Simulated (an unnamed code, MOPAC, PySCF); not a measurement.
adamantane-like cage (HSi)3(vinylSi)O6, neutral singlet in the gas phase. 

Z-matrix (Å, degrees):
```
Si
O 1 1.6817
Si 2 1.6746 1 117.28
O 3 1.6765 2 105.57 1 -55.69
O 3 1.6765 2 105.56 1 55.68
Si 5 1.6776 3 116.95 2 -55.82
O 6 1.6735 5 105.49 3 55.52
O 6 1.6770 7 105.58 1 56.07
Si 8 1.6770 6 116.72 7 -55.25
O 9 1.6734 8 105.58 6 55.24
H 6 1.4643 7 113.37 1 -179.54
H 9 1.4643 10 113.37 1 179.55
H 3 1.4644 2 113.23 1 180.00
C 1 1.8300 2 112.31 3 -179.99
C 14 1.3401 1 121.54 2 -0.12
H 15 1.0951 14 121.41 1 0.01
H 15 1.0954 16 116.62 14 -179.99
H 14 1.0965 15 119.51 16 -179.98
```
Charge 0, multiplicity 1.

All levels are single points at this geometry (B3LYP-D3(BJ)/def2-SVP); Pople sets use spherical d functions. Orbital energies aren't observables, and empty levels follow the basis.

B3LYP/6-31G* in PySCF gives HOMO (eV) = -8.07.

Estimate the HOMO (eV) from each of these levels: B3LYP-D3(BJ)/def2-SVP in the unnamed code; CAM-B3LYP-D3(BJ)/def2-SVP in the unnamed code; PBE-D3(BJ)/def2-SVP in the unnamed code; PBE/6-31G* in PySCF; HF/6-31G* in PySCF; AM1 in MOPAC; PM3 in MOPAC; PM6 in MOPAC; PM7 in MOPAC.


| level | HOMO (eV) |
|---|---|
| B3LYP-D3(BJ)/def2-SVP in the unnamed code | -8.22 |
| CAM-B3LYP-D3(BJ)/def2-SVP in the unnamed code | -9.81 |
| PBE-D3(BJ)/def2-SVP in the unnamed code | -7.31 |
| PBE/6-31G* in PySCF | -7.17 |
| HF/6-31G* in PySCF | -10.81 |
| AM1 in MOPAC | -10.70 |
| PM3 in MOPAC | -8.76 |
| PM6 in MOPAC | -10.53 |
| PM7 in MOPAC | -10.91 |
